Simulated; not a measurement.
The numbers below are computed, except where a source is named.
Task: The nobelium ion No77+, configuration [Ar] 3d7. Level of theory: non-relativistic Kohn-Sham, LDA (Slater exchange, Perdew-Wang correlation), spin-unpolarised, spherical densities, point nucleus; relativity is left out, which matters for an element this heavy (a radial shooting solver on a logarithmic mesh with Libxc functionals). Some entries of the table are withheld. Estimate them.

| orbital | occ. | eigenvalue (eV) | <r^2> (bohr^2) | r(max) (bohr) |
|---|---|---|---|---|
| 1s | 2 | -130258.2 | 0.0002932 | (1) |
| 2s | 2 | -27734.03 | (2) | 0.05299 |
| 2p | 6 | -27140.03 | 0.003234 | 0.04093 |
| 3s | 2 | (3) | 0.02448 | 0.1394 |
| 3p | 6 | -10659.48 | (4) | 0.1300 |
| 3d | 7 | (5) | 0.01625 | (6) |

Result: 
(1) 1s r(max) (bohr): 0.009844
(2) 2s <r^2> (bohr^2): 0.004423
(3) 3s eigenvalue (eV): -10927.76
(4) 3p <r^2> (bohr^2): 0.02203
(5) 3d eigenvalue (eV): -10188.39
(6) 3d r(max) (bohr): 0.1002

Timing: the run behind this took 0.05 s of wall time on one thread (processor not recorded).
